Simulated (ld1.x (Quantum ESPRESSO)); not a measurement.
# PW91 TM dataset for vanadium (V), scalar-relativistic all-electron reference.

ld1.x (Quantum ESPRESSO) 7.5 was run on this input:

```
&input
   title='V', zed=23., rel=1, dft='PW91', iswitch=3,
   config='[Ar] 3d3 4s1.5 4p0',
   nld=3, rlderiv=3.00, eminld=-6.0, emaxld=5.0, deld=0.02
 /
 &inputp
   pseudotype=2, tm=.true., lloc=2,
   nlcc=.true., new_core_ps=.true.,
   file_pseudopw='V.UPF', file_wfcaegen='ae.wfc', file_wfcncgen='nc.wfc', file_beta='beta', file_chi='chi'
 /
3
4S  1  0   1.50   0.00  2.75  2.75  0.0
3P  2  1   6.00   0.00  1.55  1.55  0.0
3D  3  2   3.00   0.00  1.05  1.05  0.0
 &test
   configts(1)='3p6 3d3 4s1.5 4p0'
 /
```

Command:

```bash
ld1.x < V.in > V.out
```

Resulting log (shortened: banner, matrices, multipoles, cross overlaps and the repeated all-electron block are left out):

```
Program LD1 v.7.5
     --------------------------- All-electron run ----------------------------

     V
     scalar relativistic calculation

     atomic number is 23.00
     dft =PW91   lsd =0 sic =0 latt =0  beta=0.20 tr2=1.0E-14
     Exchange-correlation= PW91
                           (   1   4   2   2   0   0   0)
     mesh =1181 r(mesh) = 100.93793 a.u. xmin = -7.00 dx = 0.01250
     1 Ry =  13.60569312 eV, c = 137.03599908

     n l     nl                  e(Ry)          e(Ha)          e(eV)
     1 0     1S 1( 2.00)      -394.6709      -197.3354     -5369.7709
     2 0     2S 1( 2.00)       -44.5682       -22.2841      -606.3814
     2 1     2P 1( 6.00)       -37.2684       -18.6342      -507.0617
     3 0     3S 1( 2.00)        -5.4292        -2.7146       -73.8676
     3 1     3P 1( 6.00)        -3.5072        -1.7536       -47.7185
     3 2     3D 1( 3.00)        -0.6473        -0.3236        -8.8065
     4 0     4S 1( 1.50)        -0.5700        -0.2850        -7.7556
     4 1     4P 1( 0.00)        -0.2989        -0.1494        -4.0662

     final scf error:  1.0E-14 reached in  36 iterations

     Etot =   -1898.343688 Ry,    -949.171844 Ha,  -25828.281657 eV

     Ekin =    1915.897853 Ry,     957.948927 Ha,   26067.118249 eV
     Encl =   -4511.928472 Ry,   -2255.964236 Ha,  -61387.914190 eV
     Eh   =     788.324182 Ry,     394.162091 Ha,   10725.696905 eV
     Exc  =     -90.637251 Ry,     -45.318625 Ha,   -1233.182621 eV

     normalization and overlap integrals

     s(1S/1S) =  1.000000  <r> =   0.0664  <r2> =    0.0059  r(max) =   0.0435
     s(2S/2S) =  1.000000  <r> =   0.3083  <r2> =    0.1123  r(max) =   0.2565
     s(2P/2P) =  1.000000  <r> =   0.2740  <r2> =    0.0926  r(max) =   0.2074
     s(3S/3S) =  1.000000  <r> =   0.9486  <r2> =    1.0387  r(max) =   0.8204
     s(3P/3P) =  1.000000  <r> =   1.0166  <r2> =    1.2188  r(max) =   0.8411
     s(3D/3D) =  1.000000  <r> =   1.4144  <r2> =    2.6706  r(max) =   0.8954
     s(4S/4S) =  1.000000  <r> =   3.1767  <r2> =   11.5821  r(max) =   2.6899
     s(4P/4P) =  1.000000  <r> =   4.1467  <r2> =   19.9328  r(max) =   3.3686

     ------------------------ End of All-electron run ------------------------

     --------------------- Generating NC pseudopotential ---------------------

      Generating local pot.: lloc=2, matching radius rcloc =   1.0500

      Computing core charge for nlcc:

       r > 0.50 : true rho core
      Core charge pseudized with two Bessel functions
      Integrated core pseudo-charge :   7.77

      Wfc   4S  rcut= 2.758  Using Troullier-Martins method

      Wfc   3P  rcut= 1.552  Using Troullier-Martins method

     ------------------- End of pseudopotential generation -------------------

     Computing logarithmic derivative in   2.99150
     Computing logarithmic derivative in   2.99150
     Computing the partial wave expansion
     R is outside the sphere for l=    0 j= 0.00
     R is outside the sphere for l=    1 j= 0.00
       no projector for channel:   2

     ---------------------- Testing the pseudopotential ----------------------

     V
     scalar relativistic calculation

     atomic number is 23.00   valence charge is 11.00
     dft =PW91   lsd =0 sic =0 latt =0  beta=0.20 tr2=1.0E-14
     mesh =1181 r(mesh) = 100.93793 xmin = -7.00 dx = 0.01250

     n l     nl             e AE (Ry)        e PS (Ry)    De AE-PS (Ry)
     2 1     3P   1( 6.00)       -3.50724       -3.50725        0.00000
     3 2     3D   1( 3.00)       -0.64727       -0.64724       -0.00003
     1 0     4S   1( 1.50)       -0.57002       -0.57002        0.00000
     3 1     4P   1( 0.00)       -0.29886       -0.29965        0.00080

     eps = 2.5E-15  iter = 16

     Etot =   -1898.343688 Ry,    -949.171844 Ha,  -25828.281657 eV
     Etotps =  -121.768082 Ry,     -60.884041 Ha,   -1656.739157 eV

     Ekin =      59.363020 Ry,      29.681510 Ha,     807.675028 eV
     Encl =    -235.629130 Ry,    -117.814565 Ha,   -3205.897628 eV
     Ehrt =      75.269486 Ry,      37.634743 Ha,    1024.093530 eV
     Ecxc =     -40.825298 Ry,     -20.412649 Ha,    -555.456481 eV
     (Ecc =     -25.287605 Ry,     -12.643802 Ha,    -344.055391 eV)
     Epseu=      20.053840 Ry,      10.026920 Ha,     272.846394 eV

     ---------------------- End of pseudopotential test ----------------------
```

Note: ghost state, extra bound levels that the all-electron valence spectrum of the same l lacks: s at -349.1 eV. A true bound ghost makes a file unfit for plane-wave use.

Generation and configuration tests took about 10 s on one core of a shared server CPU.
